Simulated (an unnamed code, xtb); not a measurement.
## AlF2HN2: 4 structures ranked

4 gas-phase structures of AlF2HN2, found in a search over its isomers (lower ones may exist). Each was relaxed with GFN2-xTB:

A. `[H]/N=[N]\[Al]([F])[F]`, a singlet
B. `[H]/N=[N]/[Al]([F])[F]`, a singlet
C. a singlet given by its coordinates
D. `[F][Al-]1([F])[N]=[NH+]1`, a singlet

C (Å):

```xyz
6

Al    0.3293    1.0076   -0.0360
F     1.7366    1.7747   -0.4283
F     0.0841    0.3861    1.4684
N     0.5575   -1.2986   -1.9533
N     0.6755   -0.6863   -1.0567
H    -0.8922    1.3877   -0.8367
```

Close contacts (Å): Al1–F2 1.65, Al1–F3 1.65, Al1–N5 2.01, N4–N5 1.09, Al1–H6 1.51.

Estimate their order in r2SCAN-D4/def2-SVP//GFN2-xTB energy at these geometries, lowest first.

Calculated order at r2SCAN-D4/def2-SVP//GFN2-xTB: C (0.0), D (28.0), B (41.3), A (48.4) kcal/mol.

Energies above the lowest of each column, in kcal/mol; the last columns are at r2SCAN-D4/def2-SVP geometries and were run for some of them only (a dash: not run or not comparable):

```
structure  GFN2-xTB  HF/STO-3G  r2SCAN-D4/def2-SVP//GFN2-xTB  r2SCAN-D4/def2-SVP  CCSD(T)/def2-SVP + ΔMP2/def2-TZVPP
        C       0.0        0.0                           0.0                 0.0                                 0.0
        D      30.3       16.8                          28.0                32.4                                40.0
        B      26.3       28.5                          41.3                43.4                                50.8
        A      23.1       42.2                          48.4                   –                                   –
```

Every level run on C puts it lowest or level with the lowest. Flexible structures stand in one conformer each, not always the lowest. Frequencies (r2SCAN-D4/def2-SVP) were run for B, C, D alone. The ΔMP2 step shifts differences by up to 4.6 kcal/mol, which makes them less sure. ΔMP2 is the change of the MP2 energy from the smaller to the larger basis.

Over these structures GFN2-xTB departs from r2SCAN-D4/def2-SVP//GFN2-xTB by 10.7 kcal/mol on average once a common shift is removed. The r2SCAN-D4/def2-SVP//GFN2-xTB energy: about 2.7 s on a shared host (unnamed code, xtb 6.7.1).

Hardware for the timed runs behind this: one thread of Intel Xeon at 2.5 GHz (Skylake/Cascade Lake). The machines were shared, and the unnamed code was a development build.
